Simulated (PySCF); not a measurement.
# Solvent effects on NMR parameters

Atoms are numbered as in `[CH3:1][CH2:2][CH2:3][CH2:4][N:5]([CH3:6])[C:7]([CH3:8])=[O:9]`. Hydrogens are named by the atom that carries them.

GIAO PBE0/pcSseg-1 in PySCF 2.14 on one PBE0-D3(BJ)/def2-SVP conformer, non-relativistic, equivalent nuclei averaged. Solvents enter as an IEF-PCM continuum (benzene with ε = 2.3, dimethylsulfoxide with ε = 46.8) around the gas-phase geometry. Shifts are referred to TMS computed in the same medium.

In benzene, δ in ppm: C7 171.1, C4 51.7, C3 32.0, C6 30.5, C2 23.5, C8 23.2, C1 16.4, H(C6) 2.92, H(C4) 2.90, H(C8) 2.00, H(C3) 1.31, H(C2) 1.06, H(C1) 1.05. Dipole moment 4.62 D.

(1) How does each δ change in the more polar medium?

(2) Which of the listed nuclei move most (in ppm), and what does the model miss? (N and O are left out, as their reference compounds move with the solvent too.)

## Answers

(1) 
```tsv
atoms	environment	Δδ, dimethylsulfoxide
C7	amide carbonyl carbon	+2.9
C4	sp3 CH2 bonded to N	+0.1
C3	sp3 CH2	+0.3
C6	methyl carbon bonded to N	+0.2
C2	sp3 CH2	+0.2
C8	methyl carbon α to a carbonyl	+1.0
C1	methyl carbon	+0.2
H(C6)	hydrogen on a methyl carbon bonded to N	0.00
H(C4)	hydrogen on an sp3 CH2 bonded to N	+0.12
H(C8)	hydrogen on a methyl carbon α to a carbonyl	+0.09
H(C3)	hydrogen on an sp3 CH2	+0.03
H(C2)	hydrogen on an sp3 CH2	+0.05
H(C1)	hydrogen on a methyl carbon	-0.02
```

Changes are relative to benzene. The dipole moment becomes 5.35 D in dimethylsulfoxide.

(2) C7 (amide carbonyl carbon, +2.9 ppm) in dimethylsulfoxide. A continuum only polarises the solute; specific hydrogen bonds, the anisotropy of aromatic solvents and changes of geometry or conformer are outside it.

Of two timed runs behind this (PBE0/pcSseg-1 NMR shielding; inputs of 24 atoms), the shorter took 1.7 min of wall time and the longer 1.8 min, on one thread of AMD EPYC. The hosts were shared, so the times are rough.
